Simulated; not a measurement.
Be (SMILES [Be]), singlet.

Here is a job for the program.
Input:
```yaml
crystal:
  periodic: [false, false, false]
  atoms:
    - {symbol: Be, position_ang: [0.00000000, 0.00000000, 0.00000000]}
basis:
  gaussian:
    orbitals: 6-311G__.json
hamiltonian:
  xc: {name: wB97X}
accuracy: high
```
The basis file holds 6-311G** in the JSON format of the Basis Set Exchange.

Question: What does this run give for the number of basis functions, total energy?

Answer: 
```
Property                         Value
-------------------------  -----------
number of basis functions           18
total energy               -14.6614 Eh
```
